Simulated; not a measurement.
Calculated with an electronic-structure code (gas phase, PBE0-D4/def2-TZVP geometries, no zero-point term in ΔE). CCSD(T)/CBS is the MP2 limit (def2-TZVPP, def2-QZVPP) plus CCSD(T) − MP2 in def2-TZVPP, frozen cores. This one scheme is used for every species. Functionals use def2-TZVPP. B3LYP here is the variant with VWN-RPA as its local correlation; programs differ in this. Each species was taken in one conformer, which may not be the lowest.

`COCCOC` + `O[Si]S` → `CS[Si]O` + `COCCO`  (substitution at a C–O bond)

```json
{"level": "PBE-D4", "ΔE (kcal/mol)": "-12.1", "difference from CCSD(T)/CBS": "0.4"}
{"level": "r2SCAN-D4", "ΔE (kcal/mol)": "-12.2", "difference from CCSD(T)/CBS": "0.3"}
{"level": "PBE0-D4", "ΔE (kcal/mol)": "-12.4", "difference from CCSD(T)/CBS": "0.1"}
{"level": "B3LYP-D4", "ΔE (kcal/mol)": "-10.6", "difference from CCSD(T)/CBS": "1.9"}
{"level": "ωB97X-V", "ΔE (kcal/mol)": "-10.9", "difference from CCSD(T)/CBS": "1.6"}
{"level": "ωB97M-V", "ΔE (kcal/mol)": "-11.3", "difference from CCSD(T)/CBS": "1.2"}
{"level": "B2PLYP", "ΔE (kcal/mol)": "-11.3", "difference from CCSD(T)/CBS": "1.2"}
{"level": "PBE", "ΔE (kcal/mol)": "-12.2", "difference from CCSD(T)/CBS": "0.3"}
{"level": "r2SCAN", "ΔE (kcal/mol)": "-12.3", "difference from CCSD(T)/CBS": "0.2"}
{"level": "PBE0", "ΔE (kcal/mol)": "-12.5", "difference from CCSD(T)/CBS": "0.0"}
{"level": "B3LYP", "ΔE (kcal/mol)": "-10.6", "difference from CCSD(T)/CBS": "1.9"}
{"level": "HF/def2-TZVPP", "ΔE (kcal/mol)": "-9.4", "difference from CCSD(T)/CBS": "3.1"}
{"level": "MP2/def2-TZVPP", "ΔE (kcal/mol)": "-12.9", "difference from CCSD(T)/CBS": "-0.4"}
{"level": "SCS-MP2/def2-TZVPP", "ΔE (kcal/mol)": "-11.6", "difference from CCSD(T)/CBS": "0.9"}
{"level": "CCSD/def2-TZVPP", "ΔE (kcal/mol)": "-10.7", "difference from CCSD(T)/CBS": "1.8"}
{"level": "CCSD(T)/def2-TZVPP", "ΔE (kcal/mol)": "-11.1", "difference from CCSD(T)/CBS": "1.4"}
{"level": "HF/def2-QZVPP", "ΔE (kcal/mol)": "-9.5", "difference from CCSD(T)/CBS": "3.0"}
{"level": "MP2/def2-QZVPP", "ΔE (kcal/mol)": "-13.7", "difference from CCSD(T)/CBS": "-1.2"}
{"level": "SCS-MP2/def2-QZVPP", "ΔE (kcal/mol)": "-12.5", "difference from CCSD(T)/CBS": "0.0"}
{"level": "HF/CBS(def2)", "ΔE (kcal/mol)": "-9.5", "difference from CCSD(T)/CBS": "3.0"}
{"level": "MP2/CBS(def2)", "ΔE (kcal/mol)": "-14.2", "difference from CCSD(T)/CBS": "-1.7"}
{"level": "CCSD/CBS(def2)", "ΔE (kcal/mol)": "-12.0", "difference from CCSD(T)/CBS": "0.5"}
{"level": "CCSD(T)/CBS", "ΔE (kcal/mol)": "-12.5", "difference from CCSD(T)/CBS": "0"}
```

Largest T1 diagnostic among the species: 0.015.

In def2-TZVPP, CCSD(T) changes the Hartree–Fock value by −1.7 kcal/mol (the triples alone add −0.4 kcal/mol) and MP2 changes it by −3.5 kcal/mol.

CCSD(T)/CBS has its own doubt, a few kJ/mol and more with outer-core shells, so smaller differences from it don't rank the levels.

Wall-clock times of runs on species here (5 to 16 atoms): PBE0-D4/def2-TZVPP single point (4 runs), 2 to 4.1 s each on 2 threads, plus one NVIDIA H100 GPU for one of the runs; B3LYP-D4/def2-TZVPP single point (4 runs), 3.6 to 7 s each on 2 threads, plus one NVIDIA H100 GPU for one of the runs; B97M-V/def2-TZVPP single point (2 runs), 4.6 to 6 s each on 2 threads, plus one NVIDIA H100 GPU for one of the runs; MP2/def2-QZVPP single point (2 runs), 7 to 17 s each on one NVIDIA H100 GPU, with 2 threads; PBE0-D4/def2-TZVP relaxation (4 runs), 14 to 48 s each on 2 threads, plus one NVIDIA H100 GPU for 2 of the runs; CCSD(T)/def2-QZVPP single point (2 runs), 31 s to 9 min each on 2 threads, plus one NVIDIA H100 GPU for one of the runs. The processor was AMD EPYC 7R13 (where recorded). Some hosts and some GPUs were shared with other jobs. The program was a development build.
